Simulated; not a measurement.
The numbers below are computed, except where a source is named.
Ionisation of neutral rutherfordium, [Rn] 5f14 6d2 7s2, to Rf+, [Rn] 5f14 6d1 7s2, under several functionals. Scalar-relativistic Kohn-Sham, spin-polarised, spherical densities, finite nucleus; open shells are filled with parallel spins first (spin-orbit coupling, left out, can overturn this in heavy ions); a radial shooting solver on a logarithmic mesh with Libxc functionals. Known Delta-SCF values: SOGGA 5.897 eV. What does Wu-Cohen GGA give, and what is its highest occupied eigenvalue?

Answer. 5.990 eV by Delta-SCF; the 6d eigenvalue is -2.532 eV. NIST: 6.02 eV (theoretical).

Time and hardware: 12 timed runs behind this took 0.33 to 0.38 s of wall time each (median 0.37 s), on one thread of Arm Neoverse V2. The hosts were shared with other jobs, which can slow a run.
